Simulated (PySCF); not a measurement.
A side-by-side comparison of computed properties.

First species: C3H4ClN3.
Atom-mapped SMILES: `[CH3:1][n:2]1[cH:3][c:4]([Cl:5])[n:6][n:7]1` (hydrogens: H8, H9, H10 on C1; H11 on C3)

Second species: C3H4ClN3.
Numbering: `[CH3:1][n:2]1[n:3][n:4][cH:5][c:6]1[Cl:7]` (hydrogens: H8, H9, H10 on C1; H11 on C5)

Structure used (GFN2-xTB), in Å, numbered top down from 1:
```
atom  x, y, z in Å
C1    -1.652    0.007   -0.071
N2    -0.245   -0.255   -0.037
N3     0.256   -1.479   -0.129
N4     1.532   -1.418   -0.070
C5     1.917   -0.139    0.065
C6     0.773    0.633    0.089
Cl7    0.504    2.307    0.233
H8    -2.158   -0.949   -0.185
H9    -1.896    0.659   -0.911
H10   -1.970    0.488    0.856
H11    2.944    0.148    0.134
```

Levels: B3LYP/def2-SVPD for dipole moment, HOMO energy, LUMO energy, HOMO–LUMO gap, static isotropic polarisability and electronic spatial extent ⟨r²⟩ about the centre of nuclear charge; TDDFT B3LYP/def2-SVPD for lowest singlet excitation; TDA B3LYP/def2-SVPD for lowest triplet excitation (Tamm–Dancoff); GFN2-xTB for rotational constant A and rotational constant C. Geometries: GFN2-xTB. Each species is one conformer at its optimised geometry, gas phase, non-relativistic unless stated. Electronic properties by PySCF.

Values for the first species:

* Dipole moment: 5.13 D
* HOMO energy: -7.21 eV
* LUMO energy: -0.74 eV
* HOMO–LUMO gap: 6.47 eV
* Lowest singlet excitation: 5.62 eV
* Lowest triplet excitation (Tamm–Dancoff): 4.43 eV
* Static isotropic polarisability: 69.6 au
* Electronic spatial extent ⟨r²⟩ about the centre of nuclear charge: 950 bohr²
* Rotational constant A: 7.801 GHz
* Rotational constant C: 1.152 GHz

(1) Estimate the same properties for the second species, and the change in each.

Results:

(1) 
```
                                                         property      first     second  second less first
                                                    dipole moment     5.13 D     3.59 D            -1.54 D
                                                      HOMO energy   -7.21 eV   -7.36 eV           -0.15 eV
                                                      LUMO energy   -0.74 eV   -0.58 eV           +0.16 eV
                                                    HOMO–LUMO gap    6.47 eV    6.78 eV           +0.31 eV
                                        lowest singlet excitation    5.62 eV    5.54 eV           -0.08 eV
                         lowest triplet excitation (Tamm–Dancoff)    4.43 eV    4.57 eV           +0.14 eV
                                  static isotropic polarisability    69.6 au    68.3 au            -1.3 au
electronic spatial extent ⟨r²⟩ about the centre of nuclear charge  950 bohr²  809 bohr²         -141 bohr²
                                            rotational constant A  7.801 GHz  3.904 GHz         -3.897 GHz
                                            rotational constant C  1.152 GHz  1.376 GHz         +0.224 GHz
```

On the first: The polarisability is 10.32 Å³ as a volume (1 au = 0.148185 Å³), or 1.16 au for each of the 60 electrons. The principal polarisabilities are 46.5, 66.3 and 96.1 au; their mean is the isotropic value.

On the second: No computed singlet falls in the visible range (750 to 380 nm, 1.65 to 3.26 eV); S1 lies 2.28 eV above its blue end. The dipole matches unit charges of opposite sign 0.75 Å apart (1 e·Å = 4.8032 D).

Of two timed runs behind this (TDDFT B3LYP/def2-SVPD; inputs of 11 atoms), the shorter needed 23 s of wall time and the longer 27 s, on one thread of Arm Neoverse V2 (where recorded). Some hosts were shared with other jobs.
